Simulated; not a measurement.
Species: Rn45+. Configuration: [Kr] 4d5 (the NIST ground configuration). Method: Dirac Kohn-Sham, LB94 model potential, spin-unpolarised, spherical densities, finite nucleus; open shells fill j = l - 1/2 first; Fermi nuclear charge, rms radius 5.6915 fm; computed with a radial shooting solver on a logarithmic mesh with Libxc functionals.

Unscreened Slater integrals over Kohn-Sham orbitals (cm^-1). Large and small components are both included.

| integral | value |
|---|---|
| F0(4d5/2,4d5/2) | 570220 |
| F2(4d5/2,4d5/2) | 289600 |
| F4(4d5/2,4d5/2) | 197270 |
| F0(4d5/2,4d3/2) | 576170 |
| F2(4d5/2,4d3/2) | 291860 |
| G2(4d5/2,4d3/2) | 289760 |
| G4(4d5/2,4d3/2) | 197450 |
| F0(4d5/2,4p3/2) | 564660 |
| F2(4d5/2,4p3/2) | 287720 |
| G1(4d5/2,4p3/2) | 353380 |
| G3(4d5/2,4p3/2) | 227520 |
| F0(4d5/2,4p1/2) | 586230 |
| G3(4d5/2,4p1/2) | 237510 |
| F0(4d3/2,4d3/2) | 582400 |
| F2(4d3/2,4d3/2) | 294630 |
| F0(4d3/2,4p3/2) | 570310 |
| F2(4d3/2,4p3/2) | 289250 |
| G1(4d3/2,4p3/2) | 350010 |
| G3(4d3/2,4p3/2) | 226110 |
| F0(4d3/2,4p1/2) | 592850 |
| G1(4d3/2,4p1/2) | 380010 |
| F0(4p3/2,4p3/2) | 561100 |
| F2(4p3/2,4p3/2) | 290910 |
| F0(4p3/2,4p1/2) | 581550 |
| G2(4p3/2,4p1/2) | 289110 |
| F0(4p1/2,4p1/2) | 605800 |

Run time: the calculation behind this took 0.12 s on one thread (processor not recorded).
